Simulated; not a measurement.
The numbers below are computed, except where a source is named.
Correlation energies from several functionals, in hartree. Species: Mt4+ [Rn] 5f14 6d5; Cl2+ [Ne] 3s2 3p3; Be [He] 2s2; Sr [Kr] 5s2. Code: a radial shooting solver on a logarithmic mesh with Libxc functionals. Model: non-relativistic Kohn-Sham, r2SCAN, spin-polarised, spherical densities, point nucleus; meta-GGA in the generalised Kohn-Sham scheme. Every spin shell is full or empty, so the densities are truly spherical. Functionals are evaluated on that one density, not self-consistently.

functional	Mt4+	Cl2+	Be	Sr
PW92	-11.601	-1.1955	-0.22430	-3.4405
VWN5	-11.647	-1.2017	-0.22504	-3.4556
PZ	-11.612	-1.1894	-0.22402	-3.4389
Wigner	-5.6427	-0.70551	-0.18361	-1.9968
PBE	-7.0181	-0.55485	-0.085823	-1.8498
PBEsol	-7.7956	-0.65159	-0.10472	-2.1139
LYP	-5.9021	-0.60555	-0.094765	-1.8339
P86	-7.8370	-0.63204	-0.093620	-2.1127
PW91	-7.5052	-0.61317	-0.094536	-2.0066
AM05	-11.014	-1.0840	-0.19653	-3.1804
TPSS	-7.0106	-0.56105	-0.087199	-1.8542
revTPSS	-7.0543	-0.57485	-0.092748	-1.8837
SCAN	-7.0509	-0.55225	-0.083018	-1.8536
B95	-8.8038	-0.65543	-0.092969	-2.2312
Tao-Mo	-6.8955	-0.50876	-0.064501	-1.7694

Timing: 4 timed runs behind this took 0.1 to 0.28 s of wall time each, on one thread (processor not recorded).
